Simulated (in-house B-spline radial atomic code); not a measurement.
The hassium ion Hs⁷⁺: [Rn] 5f14 (6d3/2)1

All numbers are computed (Dirac-Hartree-Fock, average of the jj configuration; Fermi nucleus of rms radius 5.96664 fm) with a B-spline radial code for spherical atoms, not measured.

Screening seen three ways: the hydrogenic charge with the same mean radius, Z_r = [3n² - l(l+1)]/(2<r>), the one with the same energy, Z_e = n√(-2ε), and Slater's rules. Values are occupation-weighted means over j. An effective charge above Z reflects the relativistic contraction of the inner shells.

```tsv
shell	electrons	ε (eV)	<r> (bohr)	Z_r	Z_e	Slater
1s	2	-174570	0.01052	142.61	113.27	107.70
2s	2	-35140	0.04318	138.96	101.64	103.85
2p	6	-28205	0.04235	118.06	91.06	103.85
3s	2	-9481.2	0.1138	118.61	79.19	96.75
3p	6	-7569.8	0.1207	103.57	70.76	96.75
3d	10	-5883.8	0.1134	92.61	62.39	86.85
4s	2	-2763.9	0.2446	98.11	57.01	80.25
4p	6	-2126.4	0.2678	85.90	50.01	80.25
4d	10	-1500.3	0.2802	74.94	42.00	68.85
4f	14	-965.81	0.2678	67.21	33.70	57.45
5s	2	-772.33	0.4914	76.31	37.67	50.35
5p	6	-558.22	0.5562	65.62	32.03	50.35
5d	10	-335.57	0.6404	53.88	24.83	36.85
6s	2	-207.78	1.025	52.66	23.45	18.35
6p	6	-145.57	1.226	43.24	19.63	18.35
5f	14	-143.47	0.7898	39.88	16.24	25.45
6d	1	-91.188	1.568	32.53	15.53	8.00
```

The least bound orbital is 6d3/2 at -91.19 eV, and it is also the most diffuse (<r> = 1.568 bohr).

For the 1s electron the small component carries 18.8 % of the norm, the zero-frequency Breit interaction raises the level by 914.8 eV, self-energy by 702.7 eV, and vacuum polarisation lowers it by 229.6 eV.

The density falls to 0.001 bohr⁻³ at 2.814 bohr; Σ<r²> = 35.635 bohr² gives, by the non-relativistic formula and without the paramagnetism of open shells, a Langevin diamagnetic susceptibility of -28.22×10⁻⁶ cm³/mol.

Cost: the run behind this took 1.4 s on one thread (processor not recorded).
